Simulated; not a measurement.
Input and output for `C[SiH2]CF`.

```yaml
crystal:
  periodic: [false, false, false]
  atoms:
    - {symbol: C, position_ang: [-0.010384, 1.506473, -0.463707]}
    - {symbol: Si, position_ang: [-0.526739, 0.024344, 0.545515]}
    - {symbol: C, position_ang: [0.410632, -1.523905, -0.018724]}
    - {symbol: F, position_ang: [1.786065, -1.311086, 0.070144]}
    - {symbol: H, position_ang: [-0.510823, 2.412489, -0.114863]}
    - {symbol: H, position_ang: [-0.256409, 1.366745, -1.518970]}
    - {symbol: H, position_ang: [1.068157, 1.659718, -0.382696]}
    - {symbol: H, position_ang: [-0.254178, 0.248931, 1.990792]}
    - {symbol: H, position_ang: [-1.978514, -0.270393, 0.376543]}
    - {symbol: H, position_ang: [0.176016, -1.775050, -1.059378]}
    - {symbol: H, position_ang: [0.161578, -2.395366, 0.596044]}
basis:
  gaussian: {orbitals: "6-31++G**"}
hamiltonian: {xc: {name: B97}}
scf: {lower_state_search: light}
output: {forces: true}
```

```sh
$ dft run in.yaml --threads 2 --pin off --events-out ev --progress --plain --max-ram 4352MiB
```

Output, abridged:

```
Functional definition: B97
1082 factors; integrals over basis functions are off by at most 1.5e-3 eV
mean field evaluation 1: about -12771.2603 eV, gradient 6.1e1 eV
mean field evaluation 2: about -12767.5541 eV, gradient 6.8e1 eV
mean field evaluation 4: about -12779.8431 eV, gradient 2.8e0 eV
mean field evaluation 8: about -12779.9806 eV, gradient 1.4e-1 eV
mean field evaluation 16: about -12779.9806 eV, gradient 5.2e-5 eV
mean field -12779.98062499 eV, -469.6556253865 hartree, gradient 5.2e-5 eV, S^2 0.000000; 0 other end points of the search recorded, 0 dependent functions left out
reference -12779.98067825 eV, -469.6556273436 hartree; 21, 21 occupied and 101, 101 virtual orbitals, 1082 factors
Total energy: -12779.98067825 eV, -469.6556273436 hartree
Atom 0 at    -0.010384     1.506473    -0.463707 Å, force     0.027507     0.122471    -0.075686 eV/Å
Atom 1 at    -0.526739     0.024344     0.545515 Å, force    -0.228392     0.013312     0.277662 eV/Å
Atom 2 at     0.410632    -1.523905    -0.018724 Å, force    -0.444637    -0.189264    -0.060269 eV/Å
Atom 3 at     1.786065    -1.311086     0.070144 Å, force     0.622691     0.051751     0.029052 eV/Å
Atom 4 at    -0.510823     2.412489    -0.114863 Å, force    -0.058084     0.140708     0.029062 eV/Å
Atom 5 at    -0.256409     1.366745    -1.518970 Å, force    -0.024621     0.008441    -0.156531 eV/Å
Atom 6 at     1.068157     1.659718    -0.382696 Å, force     0.143833     0.045063    -0.003933 eV/Å
Atom 7 at    -0.254178     0.248931     1.990792 Å, force    -0.004596    -0.002532     0.028930 eV/Å
Atom 8 at    -1.978514    -0.270393     0.376543 Å, force    -0.030963    -0.011865    -0.000302 eV/Å
Atom 9 at     0.176016    -1.775050    -1.059378 Å, force    -0.001069    -0.050941    -0.138933 eV/Å
Atom 10 at     0.161578    -2.395366     0.596044 Å, force    -0.001669    -0.127144     0.070948 eV/Å
Dipole moment:    -0.307522     0.044607    -0.119395 e Å
```

Run time 7.5 s (2 threads of an Arm Neoverse V1 on a shared host); peak host memory 0.28 GiB.
